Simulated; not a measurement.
`BN([SiH2][SiH3])[SiH2]Cl` + `[NH2][Al]([F])[SH]` → `B[NH][Al]([F])[SH]` + `[SiH3][SiH2]N[SiH2]Cl`  (ligand exchange at a B–N bond)

Program: an electronic-structure code. Geometries: PBE0-D4/def2-TZVP. ΔE: electronic, gas phase. CCSD(T)/CBS adds triple-zeta CCSD(T) − MP2 to the extrapolated MP2 energy (def2 sets, frozen cores). Functionals use def2-TZVPP. B3LYP here is the variant with VWN-RPA as its local correlation; programs differ in this. One conformer a species, not always the lowest. Close contacts that the SMILES don't draw, and that count in the energies: H···Al 2.02 Å in `B[NH][Al]([F])[SH]`.

`BN([SiH2][SiH3])[SiH2]Cl`:

Cartesian coordinates in Å:
```
B -1.743 -0.499 -0.766
N -0.496 0.162 -0.770
Si 0.014 1.016 0.694
Si 0.662 -0.495 2.359
Si 0.545 0.103 -2.156
Cl 2.296 -0.852 -1.652
H -2.435 -0.436 0.212
H -2.103 -1.112 -1.730
H 1.161 1.884 0.308
H -1.103 1.880 1.154
H 1.020 0.246 3.598
H -0.463 -1.422 2.658
H 1.835 -1.285 1.903
H 0.924 1.470 -2.576
H -0.114 -0.659 -3.235
```

`[NH2][Al]([F])[SH]`:

Cartesian coordinates in Å:
```
N -1.365 0.150 0.508
Al 0.260 -0.276 0.012
F 0.867 -1.755 0.413
S 1.508 1.095 -1.120
H -1.977 -0.453 1.032
H -1.815 1.028 0.309
H 2.522 0.213 -1.152
```

`B[NH][Al]([F])[SH]`:

Cartesian coordinates in Å:
```
B -0.875 0.986 -0.480
N 0.238 1.026 0.332
Al 0.130 -0.732 0.695
F -0.722 -1.260 2.000
S 1.370 -2.227 -0.279
H -1.427 1.848 -1.090
H -1.345 -0.169 -0.563
H 0.763 1.859 0.532
H 1.868 -1.330 -1.148
```

`[SiH3][SiH2]N[SiH2]Cl`:

Z-matrix (Å, degrees):
```
Si
Si 1 2.343
H 1 1.487 2 111.4
H 1 1.487 2 111.6 3 122.3
H 1 1.489 2 107.0 3 -118.8
N 2 1.740 1 110.9 3 -58.5
H 2 1.490 1 109.7 3 -179.6
H 2 1.491 1 108.7 3 64.1
Si 6 1.706 2 127.6 1 14.6
H 6 1.012 2 115.5 1 -179.4
Cl 9 2.064 6 113.5 2 81.0
H 9 1.479 6 108.5 2 -36.6
H 9 1.479 6 109.7 2 -160.3
```

| level | ΔE (kcal/mol) | difference from CCSD(T)/CBS |
| --- | --- | --- |
| PBE-D4 | -1.7 | -1.6 |
| r2SCAN-D4 | -1.9 | -1.8 |
| PBE0-D4 | -1.4 | -1.3 |
| B3LYP-D4 | 1.0 | 1.1 |
| ωB97X-V | -0.2 | -0.1 |
| ωB97M-V | -0.6 | -0.5 |
| B2PLYP | 0.4 | 0.5 |
| PBE | -2.2 | -2.1 |
| r2SCAN | -2.0 | -1.9 |
| PBE0 | -1.9 | -1.8 |
| B3LYP | 0.1 | 0.2 |
| HF/def2-TZVPP | 2.6 | 2.7 |
| MP2/def2-TZVPP | 0.8 | 0.9 |
| SCS-MP2/def2-TZVPP | 1.1 | 1.2 |
| CCSD/def2-TZVPP | 0.5 | 0.6 |
| CCSD(T)/def2-TZVPP | 0.2 | 0.3 |
| HF/def2-QZVPP | 2.5 | 2.6 |
| MP2/def2-QZVPP | 0.6 | 0.7 |
| SCS-MP2/def2-QZVPP | 0.9 | 1.0 |
| HF/CBS(def2) | 2.5 | 2.6 |
| MP2/CBS(def2) | 0.5 | 0.6 |
| CCSD/CBS(def2) | 0.3 | 0.4 |
| CCSD(T)/CBS | -0.1 | 0 |

Largest T1 diagnostic among the species: 0.013.

The D4 term adds +0.9 kcal/mol with B3LYP and +0.5 kcal/mol with PBE0; it sums over pairs of atoms, weighted by their polarisabilities, and B3LYP, whose exchange is more repulsive, gets the larger term. In def2-TZVPP, CCSD(T) changes the Hartree–Fock value by −2.4 kcal/mol (the triples alone add −0.4 kcal/mol) and MP2 changes it by −1.8 kcal/mol.

CCSD(T)/CBS has its own doubt, a few kJ/mol and more with outer-core shells, so smaller differences from it don't rank the levels.

Wall-clock times of runs on species here (7 to 15 atoms): PBE-D4/def2-TZVPP single point (4 runs), 2.6 to 5.5 s each on 2 to 4 threads, plus one NVIDIA H100 GPU for one of the runs; r2SCAN-D4/def2-TZVPP single point (4 runs), 4.7 to 8.5 s each on 2 to 4 threads, plus one NVIDIA H100 GPU for one of the runs; B97M-V/def2-TZVPP single point (3 runs), 7 to 14 s each on 2 to 4 threads; wB97M-V/def2-TZVPP single point (4 runs), 11 to 21 s each on 2 to 4 threads, plus one NVIDIA H100 GPU for one of the runs; PBE0-D4/def2-TZVP relaxation (4 runs), 25 to 84 s each on 2 to 4 threads, plus one NVIDIA H100 GPU for one of the runs; PBE0-D4/def2-TZVP vibrational analysis (3 runs), 86 s to 6.3 min each on 2 to 4 threads. They ran on AMD EPYC 7R13 or Intel Xeon Platinum 8488C (where recorded). Some hosts and some GPUs were shared with other jobs. The program was a development build.
